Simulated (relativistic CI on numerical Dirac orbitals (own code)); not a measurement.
# Line list: Electric-dipole lines, Cn82+

Computed by Dirac-Coulomb-Breit CI, separate exchange-only KLI orbitals for each configuration, QED by a radiative potential, unscaled Slater integrals (own radial code, finite nucleus).

CI space (outside the closed core [Ar]): 3d10.4s2, 3d10.4s.4p, 3d10.4p2, 3d10.4s.4d, 3d10.4s.4f, 3d10.4d2, 3d10.4f2, 3d10.4p.4d, 3d10.4p.4f, 3d10.4d.4f, 3d10.4s.5s, 3d10.4s.5p, 3d10.4s.5d, 3d10.4s.5f, 3d10.4s.5g, 3d10.4s.6s, 3d9.4s2.4p, 3d10.4s.6p, 3d10.4s.6d, 3d10.4s.6f, 3d9.4s2.4d, 3d10.4s.7s, 3d9.4s2.4f, 3d9.4s2.5s, 3d9.4s2.5p, 3d9.4s2.5d. Double excitations out of closed p, d and f shells are left out; levels of such configurations are missing from the list, as are those of other unlisted configurations, and high levels can miss mixing partners. These lack a partner that the ground configuration has and come out too high: 3d9.4s2.4p, 3d9.4s2.4d, 3d9.4s2.4f, 3d9.4s2.5s, 3d9.4s2.5p.

```tsv
λ vac (nm)	Lower	Upper	A (s⁻¹)	E lower (Ry)	E upper (Ry)
0.19553	3d10.4s2 1S_0 [1]	3d9.4s2.4f 1P°_1 [164]	2.47e+15	0.000	466.045
0.20889	3d10.4s2 1S_0 [1]	3d9.4s2.4f 1P°_1 [156]	2.19e+15	0.000	436.233
0.43185	3d10.4s.4p 3P°_2 [5]	3d10.4s.5d 3D_3 [93]	6.23e+13	85.330	296.345
0.45840	3d10.4s.4d 3D_1 [9]	3d10.4s.5f 3F°_2 [97]	1.07e+14	107.458	306.251
0.46007	3d10.4s.4d 3D_2 [10]	3d10.4s.5f 3F°_3 [98]	1.13e+14	108.221	306.291
0.48409	3d10.4s.4d 3D_3 [11]	3d10.4s.5f 3F°_4 [99]	1.29e+14	120.240	308.483
0.48673	3d10.4s.4d 1D_2 [12]	3d10.4s.5f 1F°_3 [100]	1.22e+14	121.340	308.563
0.53033	3d10.4s.4f 3F°_2 [17]	3d10.4s.5g 3G_3 [101]	2.12e+14	142.391	314.222
0.53066	3d10.4s.4f 3F°_3 [18]	3d10.4s.5g 3G_4 [102]	2.22e+14	142.639	314.362
0.53982	3d10.4s.4f 3F°_4 [19]	3d10.4s.5g 3G_5 [103]	2.28e+14	146.444	315.253
0.54112	3d10.4s.4f 1F°_3 [20]	3d10.4s.5g 1G_4 [104]	2.18e+14	147.137	315.542
0.59758	3d10.4s.4p 3P°_2 [5]	3d10.4s.5s 3S_1 [49]	7.87e+13	85.330	237.822
0.96887	3d10.4p.4d 3F°_2 [13]	3d10.4d2 3F_2 [35]	3.10e+13	121.852	215.907
0.97183	3d10.4s.4p 3P°_0 [2]	3d10.4s.4d 3D_1 [9]	2.11e+13	13.689	107.458
0.97576	3d10.4s.4p 3P°_1 [3]	3d10.4s.4d 3D_2 [10]	4.19e+13	14.830	108.221
0.97591	3d10.4p2 3P_1 [7]	3d10.4p.4d 3P°_1 [29]	2.56e+13	101.627	195.003
0.97691	3d10.4p2 1D_2 [8]	3d10.4p.4d 3F°_3 [30]	1.98e+13	101.776	195.057
0.97763	3d10.4p2 3P_0 [4]	3d10.4p.4d 3D°_1 [14]	4.14e+13	31.053	124.265
0.98214	3d10.4p2 3P_1 [7]	3d10.4p.4d 3D°_2 [27]	1.53e+13	101.627	194.410
0.98264	3d10.4p.4f 3G_4 [24]	3d10.4d.4f 3H°_5 [62]	2.85e+13	162.162	254.898
0.98372	3d10.4p2 1D_2 [8]	3d10.4p.4d 3D°_2 [27]	2.08e+13	101.776	194.410
0.98972	3d10.4p.4f 3G_3 [21]	3d10.4d.4f 3H°_4 [56]	2.98e+13	157.412	249.485
0.99184	3d10.4p.4d 3F°_3 [16]	3d10.4d2 1G_4 [37]	1.85e+13	136.087	227.962
0.99438	3d10.4p.4d 3D°_1 [14]	3d10.4d2 3F_2 [35]	3.04e+13	124.265	215.907
1.0331	3d10.4s.4d 3D_3 [11]	3d10.4p.4d 3D°_3 [33]	1.48e+13	120.240	208.447
1.0341	3d10.4s.4p 3P°_2 [5]	3d10.4p2 3P_2 [25]	2.67e+13	85.330	173.449
1.0343	3d10.4s.4f 3F°_3 [18]	3d10.4p.4f 3G_4 [44]	1.41e+13	142.639	230.741
1.0363	3d10.4s.4p 3P°_0 [2]	3d10.4p2 3P_1 [7]	1.79e+13	13.689	101.627
1.0421	3d10.4s2 1S_0 [1]	3d10.4s.4p 1P°_1 [6]	3.58e+13	0.000	87.446
1.0446	3d10.4s.4f 1F°_3 [20]	3d10.4p.4f 1D_2 [48]	2.66e+13	147.137	234.378
1.0479	3d10.4s.4f 3F°_4 [19]	3d10.4p.4f 3F_4 [47]	1.40e+13	146.444	233.403
1.0481	3d10.4s.4p 3P°_1 [3]	3d10.4p2 1D_2 [8]	1.58e+13	14.830	101.776
1.0494	3d10.4s.4d 3D_2 [10]	3d10.4p.4d 3F°_3 [30]	3.68e+13	108.221	195.057
1.0505	3d10.4s.4f 3F°_4 [19]	3d10.4p.4f 3G_5 [45]	2.47e+13	146.444	233.190
1.0577	3d10.4s.4f 1F°_3 [20]	3d10.4p.4f 3D_3 [46]	1.93e+13	147.137	233.290
1.0594	3d10.4s.4d 3D_3 [11]	3d10.4p.4d 3F°_4 [31]	2.61e+13	120.240	206.257
1.0596	3d10.4s.4p 1P°_1 [6]	3d10.4p2 3P_2 [25]	2.67e+13	87.446	173.449
1.0629	3d10.4s.4d 1D_2 [12]	3d10.4p.4d 1D°_2 [32]	2.05e+13	121.340	207.075
2.5537	3d10.4p.4d 3F°_3 [30]	3d10.4p.4f 3G_4 [44]	3.89e+12	195.057	230.741
2.6038	3d10.4p2 3P_2 [25]	3d10.4p.4d 3D°_3 [33]	3.84e+12	173.449	208.447
2.6104	3d10.4s.4p 3P°_2 [5]	3d10.4s.4d 3D_3 [11]	2.27e+12	85.330	120.240
2.6559	3d10.4p2 1D_2 [8]	3d10.4p.4d 3F°_3 [16]	1.88e+12	101.776	136.087
2.6886	3d10.4s.4p 1P°_1 [6]	3d10.4s.4d 1D_2 [12]	2.01e+12	87.446	121.340
2.7375	3d10.4p.4d 3D°_3 [33]	3d10.4d2 3F_4 [51]	3.62e+12	208.447	241.735
2.7417	3d10.4p.4f 3G_4 [44]	3d10.4d.4f 1H°_5 [67]	3.53e+12	230.741	263.978
```

Terms are leading LS components. Brackets give the number of a level in order of energy, since labels repeat. The list gives strong lines, with weight on those to low levels, without lines whose two gauges differ by over a factor of 2.5, among the lowest 190 of 202 levels, so that lines to higher ones, which can be the strongest, are missing. Levels whose partners in the same complex of configurations lie outside the list can be far off, and so can their lines. Rates are taken at the computed energies, electric ones in the length gauge.

At this charge energies of transitions that change n are usually good to better than 1 %, and those within a shell (Δn = 0) to a few per cent.

Q: From the table, what is the radiative lifetime of 3d10.4d2 3F_2?

A: The listed rates from this level add up to about 6.14e+13 s⁻¹, 100 % of its decay; with all channels τ = 1.62e-14 s.

LS names give the leading component of a level, which can be under half, so a name can repeat, a term be missing and a line seem to break the LS rules.

The run behind this needed 3.1 s on one thread of Intel Xeon Platinum 8375C (Ice Lake). The host was shared, so the time is rough.
